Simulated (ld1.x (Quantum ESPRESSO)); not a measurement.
## Pseudopotential generation for polonium (Po): ultrasoft, PBE, fully relativistic.

* Element: polonium (Po)
* Generator: ld1.x (Quantum ESPRESSO) 7.5
* Type: ultrasoft
* Functional: PBE
* Relativity: fully relativistic
* Frozen core: [Kr] 4d10 4f14
* Valence charge: 24
* Reference configuration: 5s2 5p6 5d10 6s2 6p2.5 (charge +1.5)
* Partial waves: 5s (bound): rcut 1.05, rcutus 1.20 bohr; 6s (bound): rcut 1.05, rcutus 1.20 bohr; 5p (bound): rcut 1.20, rcutus 1.35 bohr; 6p (bound): rcut 1.20, rcutus 1.35 bohr; 5d (bound): rcut 1.00, rcutus 1.15 bohr; 5d channel at -3.1 Ry: rcut 1.00, rcutus 1.15 bohr; 5f channel at 0.1 Ry: rcut 1.15, rcutus 1.35 bohr; 5f channel at 1.65 Ry: rcut 1.15, rcutus 1.35 bohr
* Local potential: all-electron potential smoothed inside 1.20 bohr (lloc = -1)
* Core correction: Bessel-smoothed model core inside 0.60 bohr
* Augmentation charge: built from norm-conserving waves at rcut, not smoothed further

Open shells are filled in proportion to 2j + 1 (rel_dist='average').

**Question.** Is the overlap operator S = 1 + Σ q|β⟩⟨β| positive definite (Bessel basis up to 400 Ry)?

**Answer.** Yes: its lowest eigenvalue is 0.04 (p1/2 channel).

Test run stopped at test 2 of 7 (negative rho), 1 before it not solved.

An occupied level of the Bessel-basis test differs from the generator's by 3.31 Ry, so cutoffs and ghosts were not judged. The potential misses its own reference levels by up to 12.5 eV, so it is not fit for use.

The run behind this needed 5 s of wall time on one thread (processor not recorded).
